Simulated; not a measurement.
All-electron atom: Pa8+ in [Hg] 6p3.

All-electron calculation, Dirac Kohn-Sham, PBE, spin-unpolarised, spherical densities, point nucleus; open shells are shared between the two j in proportion to 2j + 1. Program: a radial shooting solver on a logarithmic mesh with Libxc functionals.

Energy parts (hartree):
| part | energy |
|---|---|
| total | -27287.9424 |
| kinetic | 33296.1349 |
| electron-nucleus | -69996.4630 |
| Hartree | 9877.8470 |
| exchange-correlation | -465.4612 |

Orbitals (lengths in bohr, moments of r in powers of bohr; r(max) is where P^2 peaks):
orbital  occ.  eigenvalue (hartree)    r(max)  small-component weight
1s1/2       2             -4148.957  0.008271                1.24e-01
2s1/2       2             -774.7282   0.04933                2.93e-02
2p1/2       2             -746.7154   0.03532                2.94e-02
2p3/2       4             -613.4043   0.04413                2.49e-02
3s1/2       2             -197.6833    0.1392                1.00e-02
3p1/2       2             -185.0007    0.1290                9.97e-03
3p3/2       4             -154.3722    0.1465                8.66e-03
3d3/2       4             -134.2928    0.1128                8.56e-03
3d5/2       6             -128.0470    0.1174                8.23e-03
4s1/2       2             -52.84424    0.3100                3.62e-03
4p1/2       2             -47.15812    0.3062                3.51e-03
4p3/2       4             -39.21398    0.3403                3.01e-03
4d3/2       4             -30.15863    0.3283                2.80e-03
4d5/2       6             -28.69362    0.3382                2.68e-03
4f5/2       6             -16.80856    0.2886                2.34e-03
4f7/2       8             -16.43050    0.2929                2.29e-03
5s1/2       2             -14.55916    0.6465                1.15e-03
5p1/2       2             -12.36932    0.6661                1.06e-03
5p3/2       4             -10.50010    0.7371                8.95e-04
5d3/2       4              -7.27940    0.7977                7.16e-04
5d5/2       6              -6.99614    0.8206                6.81e-04
6s1/2       2              -5.05889     1.335                3.37e-04
6p1/2       1              -4.33782     1.431                2.93e-04
6p3/2       2              -3.90960     1.573                2.53e-04

The highest occupied level is 6p3/2 at -106.39 eV. The density falls to 0.001 e/bohr^3 at r = 2.98 bohr. Summed over all electrons, <r^2> = 32.11 bohr^2, which gives a Langevin (diamagnetic) susceptibility term of -25.4 x 10^-6 cm^3/mol.

Run time: the calculation behind this took 0.2 s of wall time on one thread (processor not recorded).
